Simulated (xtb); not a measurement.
xtb input:

```bash
xtb mol.xyz --gfn 2 --sp --chrg 1 --uhf 0
```
mol.xyz:
```
9

F     -0.36358281    -1.27304471     1.29021730
H     -0.45913799    -2.18809968     1.45584690
C      0.83305584     1.17748341    -0.69623475
O     -0.36305827     0.27079129    -0.74542317
H      0.79829879     1.75265651    -1.61475862
H      1.68759742     0.51057827    -0.67713904
H      0.76397483     1.79517634     0.19388641
H     -1.20857141     0.74438533    -0.83829743
H     -0.40378527    -0.38852515     0.00930006
```

Problem. What final total energy does it print?

Solution. -13.50456 Eh (GFN2-xTB).

It need not be the lowest isomer of its formula.
